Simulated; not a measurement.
Species: neutral lutetium. Configuration: [Xe] 4f14 5d1 6s2.

All-electron calculation, Dirac Kohn-Sham, LDA (Slater exchange, Perdew-Wang correlation), spin-unpolarised, spherical densities, point nucleus; open shells fill j = l - 1/2 first. Program: a radial shooting solver on a logarithmic mesh with Libxc functionals.

Energy parts (hartree):
| part | energy |
|---|---|
| total | -14572.2461 |
| kinetic | 16243.3134 |
| electron-nucleus | -36251.0496 |
| Hartree | 5728.6985 |
| exchange-correlation | -293.2084 |

Orbitals (lengths in bohr, moments of r in powers of bohr):
\begin{tabular}{lrrr}
orbital & occ. & eigenvalue (hartree) & <r^2> \\ \hline
1s1/2 & 2 & -2319.230 & 0.0005126 \\
2s1/2 & 2 & -394.5802 & 0.007868 \\
2p1/2 & 2 & -376.7147 & 0.005645 \\
2p3/2 & 4 & -335.6892 & 0.006854 \\
3s1/2 & 2 & -89.39158 & 0.05168 \\
3p1/2 & 2 & -81.47677 & 0.04759 \\
3p3/2 & 4 & -72.72893 & 0.05431 \\
3d3/2 & 4 & -59.25618 & 0.04239 \\
3d5/2 & 6 & -57.34475 & 0.04424 \\
4s1/2 & 2 & -17.76634 & 0.2584 \\
4p1/2 & 2 & -14.54533 & 0.2682 \\
4p3/2 & 4 & -12.54663 & 0.3057 \\
4d3/2 & 4 & -7.24340 & 0.3403 \\
4d5/2 & 6 & -6.87852 & 0.3549 \\
5s1/2 & 2 & -2.23834 & 1.548 \\
5p1/2 & 2 & -1.34571 & 1.976 \\
5p3/2 & 4 & -1.09080 & 2.347 \\
4f5/2 & 6 & -0.38512 & 0.6833 \\
4f7/2 & 8 & -0.32905 & 0.7209 \\
6s1/2 & 2 & -0.17468 & 14.97 \\
5d3/2 & 1 & -0.07498 & 10.04 \\
5d5/2 & 0 & -0.06320 & 11.36 \\
\end{tabular}

The highest occupied level is 5d3/2 at -2.040 eV. The density falls to 0.001 e/bohr^3 at r = 5.03 bohr.

The calculation behind this needed 0.28 s on one thread (processor not recorded).
